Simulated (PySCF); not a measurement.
Geometry (Å), atoms numbered from 1 in this order:
```xyz
29

Zn    1.258    0.011    1.062
Br    0.615   -0.296    3.283
Br    3.258    0.346   -0.085
O     0.027    1.498    0.286
C     0.586    2.673   -0.331
C    -0.505    3.726   -0.228
C    -1.255    3.296    1.030
C    -1.241    1.787    0.891
H     0.879    2.422   -1.360
H     1.498    2.953    0.218
H    -0.095    4.744   -0.170
H    -1.172    3.682   -1.104
H    -0.698    3.592    1.933
H    -2.271    3.707    1.101
H    -1.289    1.242    1.845
H    -2.042    1.426    0.223
O     0.267   -1.478    0.005
C    -0.200   -2.678    0.645
C    -0.335   -3.696   -0.477
C     0.711   -3.218   -1.481
C     0.568   -1.713   -1.379
H    -1.142   -2.453    1.164
H     0.540   -2.978    1.404
H    -0.171   -4.724   -0.127
H    -1.341   -3.649   -0.924
H     1.721   -3.521   -1.163
H     0.545   -3.593   -2.501
H     1.482   -1.152   -1.622
H    -0.268   -1.334   -1.991
```

Geometry: PBE0-D3(BJ)/def2-SVP; GIAO absolute shieldings from PySCF 2.14.0 with density-fitted response routines, gas phase, non-relativistic, averaged over equivalent atoms.

At PBE/pcSseg-1 (pcSseg-2 on Zn) (405 basis functions):
```tsv
atoms	σ (ppm)
Zn1	1494.7
Br2/Br3	2869.8
O4/O17	269.9
C5/C8/C18/C21	106.8
C6/C7/C19/C20	150.3
H9/H10/H15/H16/H22/H23/H28/H29	26.83
H11/H12/H13/H14/H24/H25/H26/H27	29.35
```

Estimate the result of repeating the calculation with PBE0/pcSseg-1 (pcSseg-2 on Zn).

## Answers


```json
{"atoms": "Zn1", "σ at PBE0/pcSseg-1 (pcSseg-2 on Zn)": "1577.9", "change": "+83.2"}
{"atoms": "Br2/Br3", "σ at PBE0/pcSseg-1 (pcSseg-2 on Zn)": "2949.4", "change": "+79.6"}
{"atoms": "O4/O17", "σ at PBE0/pcSseg-1 (pcSseg-2 on Zn)": "288.1", "change": "+18.2"}
{"atoms": "C5/C8/C18/C21", "σ at PBE0/pcSseg-1 (pcSseg-2 on Zn)": "113.4", "change": "+6.6"}
{"atoms": "C6/C7/C19/C20", "σ at PBE0/pcSseg-1 (pcSseg-2 on Zn)": "156.2", "change": "+5.9"}
{"atoms": "H9/H10/H15/H16/H22/H23/H28/H29", "σ at PBE0/pcSseg-1 (pcSseg-2 on Zn)": "27.04", "change": "+0.21"}
{"atoms": "H11/H12/H13/H14/H24/H25/H26/H27", "σ at PBE0/pcSseg-1 (pcSseg-2 on Zn)": "29.47", "change": "+0.12"}
```

The largest change is at Zn1 (Zn bonded to 2 Br, 2 O). Cost: 405 basis functions.

Relativistic effects, spin–orbit coupling among them, are left out; they matter for Br and for the light atoms bonded to it. The averaged H atoms aren't alike in the static structure (σ from 26 to 28 ppm); the average presumes fast exchange among these sites.

Wall time of the runs with 29 atoms in the input: PBE/pcSseg-1 Zn:pcSseg-2 NMR shielding, 78 s; PBE0/pcSseg-1 Zn:pcSseg-2 NMR shielding, 98 s. They ran on 2 threads of AMD EPYC 9R45. The times give a sense of scale, and aren't a controlled comparison. The hosts were shared with other jobs, which can slow a run.
